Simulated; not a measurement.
Values are calculated unless marked as measured or tabulated.
Th, 90 electrons, occupied as [Rn] 6d2 7s2.

Code: a radial shooting solver on a logarithmic mesh with Libxc functionals. Model: scalar-relativistic Kohn-Sham, BLYP, spin-polarised, spherical densities, finite nucleus; open shells are filled with parallel spins first (spin-orbit coupling, left out, can overturn this in heavy ions); Fermi nuclear charge, rms radius 5.7848 fm.

Energy parts (hartree):
total: -26434.6964
kinetic: 30779.4122
electron-nucleus: -66632.9649
Hartree: 9873.3162
exchange-correlation: -454.4599

Orbitals (lengths in bohr, moments of r in powers of bohr):
| orbital | occ. | eigenvalue (hartree) | <1/r> |
|---|---|---|---|
| 1s up | 1 | -4039.451 | 117.9 |
| 1s down | 1 | -4039.451 | 117.9 |
| 2s up | 1 | -749.1501 | 27.78 |
| 2s down | 1 | -749.1491 | 27.78 |
| 2p up | 3 | -627.4120 | 23.49 |
| 2p down | 3 | -627.4112 | 23.49 |
| 3s up | 1 | -187.7574 | 10.26 |
| 3s down | 1 | -187.7570 | 10.26 |
| 3p up | 3 | -153.7470 | 9.045 |
| 3p down | 3 | -153.7465 | 9.045 |
| 3d up | 5 | -123.1214 | 8.414 |
| 3d down | 5 | -123.1206 | 8.414 |
| 4s up | 1 | -47.18453 | 4.469 |
| 4s down | 1 | -47.18367 | 4.469 |
| 4p up | 3 | -36.05799 | 3.953 |
| 4p down | 3 | -36.05718 | 3.953 |
| 4d up | 5 | -24.48428 | 3.570 |
| 4d down | 5 | -24.48331 | 3.570 |
| 4f up | 7 | -12.09195 | 3.221 |
| 4f down | 7 | -12.09090 | 3.221 |
| 5s up | 1 | -10.38412 | 1.995 |
| 5s down | 1 | -10.38106 | 1.995 |
| 5p up | 3 | -6.99016 | 1.725 |
| 5p down | 3 | -6.98731 | 1.725 |
| 5d up | 5 | -3.32771 | 1.420 |
| 5d down | 5 | -3.32508 | 1.420 |
| 6s up | 1 | -1.67977 | 0.8551 |
| 6s down | 1 | -1.66780 | 0.8591 |
| 6p up | 3 | -0.85660 | 0.6856 |
| 6p down | 3 | -0.83536 | 0.6907 |
| 6d up | 2 | -0.11668 | 0.4130 |
| 6d down | 0 | -0.09039 | 0.4029 |
| 7s up | 1 | -0.16352 | 0.3124 |
| 7s down | 1 | -0.14412 | 0.3017 |

The highest occupied level is 6d up at -3.175 eV. The spin density at the nucleus is -0.08 e/bohr^3 (1s 0.01, 2s -0.51, 3s 0.00, 4s 0.44, 5s -0.15, 6s -13.16, 7s 13.30). The electron density at the nucleus is 5.731e+06 e/bohr^3 (large components only). Spin moment in Bohr magnetons: 2.

Cost: the run behind this took 3.8 s of wall time on one thread (processor not recorded).
